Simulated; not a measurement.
Am LXV, 31 electrons, occupied as [Ar] 3d10 4s2 4p1.

Method: Dirac Kohn-Sham, PBE, spin-unpolarised, spherical densities, finite nucleus; open shells fill j = l - 1/2 first; Fermi nuclear charge, rms radius 5.9048 fm; computed with a radial shooting solver on a logarithmic mesh with Libxc functionals.

Energy parts (Ry):
part                        energy
total                  -53822.0508
kinetic                 68543.1137
electron-nucleus      -130086.5427
Hartree                  8418.2600
exchange-correlation     -696.8818

Orbitals (lengths in bohr, moments of r in powers of bohr; r(max) is where P^2 peaks):
| orbital | occ. | eigenvalue (Ry) | <r^4> | r(max) | small-component weight |
|---|---|---|---|---|---|
| 1s1/2 | 2 | -9492.255 | 1.652e-07 | 0.007664 | 1.37e-01 |
| 2s1/2 | 2 | -2032.176 | 0.00002182 | 0.04618 | 3.27e-02 |
| 2p1/2 | 2 | -1975.596 | 0.00001230 | 0.03262 | 3.29e-02 |
| 2p3/2 | 4 | -1643.749 | 0.00002444 | 0.04191 | 2.74e-02 |
| 3s1/2 | 2 | -722.0346 | 0.0007189 | 0.1294 | 1.17e-02 |
| 3p1/2 | 2 | -696.7460 | 0.0005989 | 0.1193 | 1.16e-02 |
| 3p3/2 | 4 | -616.2724 | 0.0009577 | 0.1371 | 1.01e-02 |
| 3d3/2 | 4 | -577.5022 | 0.0005840 | 0.1048 | 9.93e-03 |
| 3d5/2 | 6 | -561.1605 | 0.0006660 | 0.1094 | 9.56e-03 |
| 4s1/2 | 2 | -356.9273 | 0.009741 | 0.2714 | 5.42e-03 |
| 4p1/2 | 1 | -345.7244 | 0.009252 | 0.2650 | 5.34e-03 |
| 4p3/2 | 0 | -317.3819 | 0.01300 | 0.2920 | 4.85e-03 |

The highest occupied level is 4p1/2 at -4703.8 eV. Summed over all electrons, <r^2> = 0.6501 bohr^2, which gives a Langevin (diamagnetic) susceptibility term of -0.515 x 10^-6 cm^3/mol. For comparison, the ionisation energy in NIST's Atomic Spectra Database is 4733 eV (theoretical). In exact Kohn-Sham theory the highest level is minus the ionisation energy; the functional's error, spin-orbit coupling or QED terms that a run lacks, the filling of open shells and the uncertainty of a tabulated value can all part the two. The electron density at the nucleus is 7.894e+06 e/bohr^3. The density falls to 0.001 e/bohr^3 at r = 0.69 bohr.

Beside tabulated values, note that spin-unpolarised runs miss the spin-polarisation part of the exchange energy of open shells.

The run behind this needed 0.07 s (wall time) on one thread (processor not recorded).
